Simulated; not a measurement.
Results of a calculation; reference values are marked as such.
Problem. The table gives one normalised radial function P(r) = r R(r) (large component) of Pu in [Rn] 5f6 7s2 (r in bohr). Level of theory: Dirac Kohn-Sham, Wu-Cohen GGA, spin-unpolarised, spherical densities, finite nucleus; open shells fill j = l - 1/2 first; Fermi nuclear charge, rms radius 5.8948 fm (a radial shooting solver on a logarithmic mesh with Libxc functionals).

r,P
0.002663,0.0003
0.003668,0.0007
0.005051,0.0016
0.007011,0.0040
0.009656,0.0093
0.0133,0.0213
0.01831,0.0465
0.02522,0.0959
0.03473,0.1828
0.04821,0.3147
0.06639,0.4511
0.09143,0.4911
0.1259,0.2845
0.1734,-0.2010
0.2407,-0.6639
0.3315,-0.5409
0.4565,0.2608
0.6286,1.0859
0.8657,1.2171
1.202,0.7376
1.655,0.2662
2.279,0.0542
3.139,0.0055
4.322,0.0002
6,0.0000
8.263,0.0000
11.38,0.0000

Which n and l does it have? It may be an empty orbital.

Solution. n = 5, l = 2: the number of nodes gives n - l - 1 = 2, the rise at small r points to l (this Dirac orbital starts outside the nucleus as r^gamma with gamma = sqrt((l + 1)^2 - (Z/c)^2) = 2.92; the j = 5/2 orbital of l + 1 starts with the same power, but with a smaller coefficient, and then steepens), and the extent must fit the shell. The curve is that of 5d5/2; the two j differ most near the nucleus, where j = l - 1/2 has the larger amplitude, and in heavy atoms j = l - 1/2 is also the more compact. 5d5/2: eigenvalue -101.06 eV, 2 radial nodes at r = 0.154, 0.418 bohr, <r> = 0.857 bohr, 90 % of the charge inside 1.25 bohr.

Time and hardware: the run behind this took 0.19 s on one thread (processor not recorded).
